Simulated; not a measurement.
Reactions of `O[SiH2][SiH2]O`.

Isolated molecules relaxed with PBE0-D4/def2-TZVP; ΔE leaves out vibrations. CCSD(T)/CBS adds triple-zeta CCSD(T) − MP2 to the extrapolated MP2 energy (def2 sets, frozen cores). This one scheme is used for every species. For Ge outer-core shells are correlated without core-valence functions, which leaves a few kJ/mol of doubt a bond. Scalar relativity is left out up to krypton. Each species was taken in one conformer, which may not be the lowest. Close contacts that the SMILES don't draw, and that count in the energies: O···B 1.66 Å in `BC(O)O`.

Question: Order these by ΔE at CCSD(T)/CBS, lowest first. (Best estimate.)
A. `O[SiH2][SiH2]O` + `BCC(C)=S` → `CC(=S)[SiH2]O` + `BC[SiH2]O`
B. `O[SiH2][SiH2]O` + `F[SiH2]O[SiH3]` → `O[SiH2][SiH2]O[SiH3]` + `O[SiH2]F`
C. `O[SiH2][SiH2]O` + `CC(=O)O[SiH2]Cl` → `O[SiH2][SiH](O)Cl` + `CC(=O)O[SiH3]`
D. `O[SiH2][SiH2]O` + `BC(O)O` → `O[SiH2]C(O)O` + `B[SiH2]O`
E. `O[SiH2][SiH2]O` + `NBO` → `OBN[SiH2]O` + `O[SiH3]`
F. `O[SiH2][SiH2]O` + `N[SiH2]N` → `N[SiH2]N[SiH2]O` + `O[SiH3]`
G. `O[SiH2][SiH2]O` + `[OH][AlH2]` → `O[SiH2][O][AlH2]` + `O[SiH3]`
H. `O[SiH2][SiH2]O` + `B[BH][GeH3]` → `O[SiH2][BH][GeH3]` + `B[SiH2]O`

Answer: G (-147.9 kJ/mol), F (-91.8 kJ/mol), E (-71.0 kJ/mol), A (-62.3 kJ/mol), C (-9.3 kJ/mol), B (+0.5 kJ/mol), D (+23.6 kJ/mol), H (+40.4 kJ/mol).

Largest T1 diagnostic: 0.015, for `BCC(C)=S`.

Wall-clock times of runs on species here (5 to 13 atoms): PBE0-D4/def2-TZVP relaxation (22 runs), 2.9 s to 3.7 min each; PBE0-D4/def2-TZVP vibrational analysis (18 runs), 22 s to 4 min each. They ran on 2 to 4 threads of various AMD EPYC, Arm Neoverse and Intel Xeon processors (where recorded). Some hosts were shared with other jobs. The program was a development build.
